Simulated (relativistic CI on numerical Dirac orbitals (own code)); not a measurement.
# Level scheme of Cf⁶⁺

Method of calculation: Dirac-Coulomb-Breit CI, KLI orbitals optimised for each configuration, model QED (radiative potential, 1s self-energy scaled to tabulated hydrogen-like ionisation energies), valence Slater integrals scaled by 0.8 (own radial code, finite nucleus).

CI space (outside the closed core [Rn]): 5f⁶.

The lowest level is 5f⁶ ⁵D0, with 44 % of that term; Hund's rules for 5f⁶ give ⁷F with J = 0, of which the calculation keeps J, while another term leads.

```
No.  Configuration  Term   J  E (cm⁻¹)   %  Next component (%)  jj configuration (%)
  1            5f⁶    ⁵D   0       0.0  44               30 ⁷F          5f5/2^6 (78)
  2            5f⁶    ⁷F   1    6418.7  54               39 ⁵D    5f5/2^5 5f7/2 (79)
  3            5f⁶    ⁷F   2   11644.0  70               23 ⁵D  5f5/2^4 5f7/2^2 (57)
  4            5f⁶    ⁷F   3   15612.5  76               11 ⁵D  5f5/2^4 5f7/2^2 (45)
  5            5f⁶    ⁷F   4   18708.3  74                9 ⁵G  5f5/2^4 5f7/2^2 (40)
  6            5f⁶    ⁷F   0   20382.8  57               32 ³P  5f5/2^4 5f7/2^2 (59)
  7            5f⁶    ⁷F   5   20896.6  66               18 ⁵G  5f5/2^4 5f7/2^2 (40)
  8            5f⁶    ⁷F   6   20956.0  38               29 ⁵G    5f5/2^5 5f7/2 (50)
  9            5f⁶    ⁷F   1   27837.8  36               35 ⁵D  5f5/2^4 5f7/2^2 (41)
 10            5f⁶    ⁵L   6   27893.7  32               25 ³K  5f5/2^4 5f7/2^2 (44)
 11            5f⁶    ³F   2   31807.3  33               29 ⁵G    5f5/2^5 5f7/2 (50)
 12            5f⁶    ⁵H   3   33398.0  26               23 ³G    5f5/2^5 5f7/2 (52)
 13            5f⁶    ⁵D   2   34251.5  58               14 ⁵F  5f5/2^4 5f7/2^2 (56)
 14            5f⁶    ⁵L   7   34673.0  51               21 ³K  5f5/2^4 5f7/2^2 (87)
 15            5f⁶    ⁵H   5   34848.2  19               17 ³I  5f5/2^4 5f7/2^2 (47)
 16            5f⁶    ⁵H   4   35369.5  24               19 ⁵I    5f5/2^5 5f7/2 (42)
 17            5f⁶    ⁵L   6   37597.5  29               19 ⁷F  5f5/2^4 5f7/2^2 (41)
 18            5f⁶    ⁵D   3   38752.6  36               22 ⁵F  5f5/2^4 5f7/2^2 (56)
 19            5f⁶    ⁵L   8   38909.5  57               13 ³K  5f5/2^4 5f7/2^2 (63)
 20            5f⁶    ⁵L  10   39748.5  37               33 ³M  5f5/2^4 5f7/2^2 (82)
 21            5f⁶    ⁵G   4   40031.7  28               21 ⁵H  5f5/2^4 5f7/2^2 (47)
 22            5f⁶    ⁵G   5   40882.4  16               13 ³I  5f5/2^4 5f7/2^2 (46)
 23            5f⁶    ⁵G   2   41386.2  35               14 ⁵P  5f5/2^4 5f7/2^2 (55)
 24            5f⁶    ⁵L   9   41483.3  60               20 ³M  5f5/2^4 5f7/2^2 (50)
 25            5f⁶    ⁵D   0   42571.3  60               18 ³P  5f5/2^3 5f7/2^3 (50)
 26            5f⁶    ⁵G   3   43076.2  31               28 ⁵D  5f5/2^3 5f7/2^3 (39)
 27            5f⁶    ⁵H   7   43242.2  34               25 ⁵I  5f5/2^3 5f7/2^3 (63)
 28            5f⁶    ⁵H   4   43805.4  26               20 ³H  5f5/2^4 5f7/2^2 (74)
 29            5f⁶    ⁵K   6   44416.9  24               17 ³H  5f5/2^4 5f7/2^2 (63)
 30            5f⁶    ⁵I   5   44629.4  33               22 ⁵G  5f5/2^4 5f7/2^2 (70)
 31            5f⁶    ⁵H   3   44632.8  27               22 ⁵G  5f5/2^3 5f7/2^3 (55)
 32            5f⁶    ⁵G   4   45202.5  30               19 ³G  5f5/2^4 5f7/2^2 (55)
 33            5f⁶    ⁵K   5   45502.5  35               13 ⁵H  5f5/2^4 5f7/2^2 (51)
 34            5f⁶    ⁵F   1   46020.6  56               23 ³D  5f5/2^3 5f7/2^3 (52)
 35            5f⁶    ³K   8   47596.6  22               17 ¹L  5f5/2^4 5f7/2^2 (61)
 36            5f⁶    ⁵I   6   47633.2  26               20 ³H  5f5/2^4 5f7/2^2 (72)
 37            5f⁶    ⁵G   2   48408.9  50               17 ⁵F  5f5/2^4 5f7/2^2 (47)
 38            5f⁶    ⁵D   4   48621.4  32               30 ³F  5f5/2^3 5f7/2^3 (51)
 39            5f⁶    ⁵K   7   48888.1  32               21 ³K  5f5/2^4 5f7/2^2 (56)
 40            5f⁶    ⁵I   8   49051.2  45               16 ³K  5f5/2^3 5f7/2^3 (49)
 41            5f⁶    ⁵K   6   49194.3  26               19 ³I  5f5/2^4 5f7/2^2 (49)
 42            5f⁶    ³O  10   49674.8  46               35 ⁵L  5f5/2^3 5f7/2^3 (79)
 43            5f⁶    ⁵P   2   49973.9  23               23 ⁵G  5f5/2^4 5f7/2^2 (57)
 44            5f⁶    ⁵G   3   50112.6  30               27 ⁵H  5f5/2^3 5f7/2^3 (50)
 45            5f⁶    ⁵H   5   50762.8  37               30 ³H  5f5/2^3 5f7/2^3 (68)
```

Energies count from the lowest computed level. Filled j subshells are mostly left out of the jj labels.

The mean weight of the leading LS term, summed over parents, in these 45 levels is 40 %, and that of the leading jj configuration (from the same eigenvectors) 56 %, so jj coupling describes them better and the LS labels are nominal.

One configuration and one scale for all Slater integrals: terms of lower spin can come out thousands of cm⁻¹ low, and their order can be wrong.

LS names give the leading component of a level, which can be under half, so a name can repeat, a term be missing and a line seem to break the LS rules.

Run time: the run behind this took 0.21 s (wall time) on one thread (processor not recorded).
